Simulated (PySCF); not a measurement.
# Substituent chemical shifts

Parent skeleton `[F:1][CH:2]1[CH2:3][SiH2:4][CH:5]=[CH:6][SiH2:7]1`; one hydrogen on atom 3 is replaced by X. Hydrogens on one atom are averaged.

[PySCF 2.14.0 with density-fitted response routines: σ from GIAO-PBE0/pcSseg-1; geometry from GFN2-xTB; no solvent; non-relativistic; one computed conformer]

References, each an isolated molecule treated in the same way: ¹⁹F (σref 170.95) vs CFCl3; ¹³C (σref 186.93), ²⁹Si (σref 349.16), ¹H (σref 31.72) vs TMS.

Task: Order these by the shift of C5, most shielded first.
A. X = N=CH2
B. X = isopropenyl
C. X = CHO
D. X = F

Result: C (136.5 ppm), A (145.2 ppm), D (151.6 ppm), B (156.5 ppm).

Task: Order these by the shift of Si4, most shielded first.
A. X = F
B. X = CHO
C. X = SCH3
D. X = isopropenyl
E. X = N=CH2
F. X = CHCl2

Result: B (-68.4 ppm), A (-62.0 ppm), F (-57.0 ppm), C (-51.3 ppm), D (-44.4 ppm), E (-35.3 ppm).

Task: Order these by the shift of H(C3), most shielded first.
A. X = isopropenyl
B. X = SCH3
C. X = CHO
D. X = F
E. X = N=CH2
F. X = CHCl2

Result: F (1.89 ppm), B (2.39 ppm), A (3.03 ppm), C (3.72 ppm), E (4.10 ppm), D (5.63 ppm).

Unscaled 19F shifts against computed CFCl3 carry errors that often reach 10 to 50 ppm.

Cost: 6 timed runs behind this (PBE0/pcSseg-1 NMR shielding; inputs of 16 to 23 atoms) needed 47 s to 2 min of wall time each (median 57 s), on one thread of Arm Neoverse N1 or Arm Neoverse V1. The hosts were shared with other jobs, which can slow a run.
